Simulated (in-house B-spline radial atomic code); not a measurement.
Rn. Computed with a B-spline radial atomic code. Model: all-electron spherical atom, spin shells full or empty, radial basis limit, no spin-orbit coupling, Breit or QED, empty-state partial waves extrapolated as (l+1/2)^-4, RPA, G0W0 and static COHSEX of the highest shell as one setting changes (uncorrelated shells keep exact exchange).

Without the two-electron picture change, core correlation of heavy ions comes too large.

Given: element Rn; charge 0; filled core Xe; hamiltonian one-electron scalar X2C; mean-field start HSE06; highest l of empty states 9; nuclear rms radius 5.6915 fm; highest mean-field shell 6p.

Shell: 4f 7 7, 5d 5 5, 6s 1 1, 6p 3 3 (electrons up and down).

| lowest nl shells left uncorrelated | RPA correlation energy (hartree) | G0W0 level (eV) | G0W0 minus most complete (meV) | COHSEX level (eV) | linearised minus solved G0W0 (meV) |
| --- | --- | --- | --- | --- | --- |
| 0 | -7.5679 | -11.895 | 0 | -14.154 | -47.5 |
| 1 | -7.3066 | -11.895 | 0.1 | -14.153 | -47.5 |
| 2 | -7.0875 | -11.895 | 0.1 | -14.154 | -47.5 |
| 3 | -6.4555 | -11.894 | 0.5 | -14.153 | -47.5 |
| 4 | -6.2537 | -11.894 | 0.3 | -14.153 | -47.5 |
| 5 | -5.6273 | -11.896 | -1.4 | -14.158 | -47.6 |
| 6 | -4.5806 | -11.892 | 2.4 | -14.148 | -47.4 |
| 7 | -4.3935 | -11.895 | 0.3 | -14.152 | -47.5 |
| 8 | -3.83 | -11.908 | -13.1 | -14.184 | -48 |
| 9 | ? | ? | ? | ? | ? |
| 10 | -1.4951 | -11.846 | 48.4 | -14.062 | -45.9 |
| 11 | ? | ? | ? | ? | ? |
| 12 | -0.96976 | -11.844 | 51.2 | -14.064 | -45.9 |
| 13 | -0.28876 | -11.612 | 283.2 | -13.633 | -39.2 |
| 14 | -0.19935 | -11.767 | 127.5 | -13.776 | -44.4 |

(1) What follows for lowest nl shells left uncorrelated = 9?

(2) What follows for lowest nl shells left uncorrelated = 11?

Results:

(1) RPA correlation energy -2.8655 hartree; G0W0 level -11.896 eV; G0W0 minus most complete -0.9 meV; COHSEX level -14.161 eV; linearised minus solved G0W0 -47.6 meV.

(2) RPA correlation energy -1.365 hartree; G0W0 level -11.848 eV; G0W0 minus most complete 46.6 meV; COHSEX level -14.067 eV; linearised minus solved G0W0 -46 meV.

Time and hardware: 14 timed runs behind this took 2.5 to 12 s of wall time each (median 5.8 s), on one thread of Intel Xeon Platinum 8259CL (Skylake/Cascade Lake). The hosts were shared with other jobs, which can slow a run.
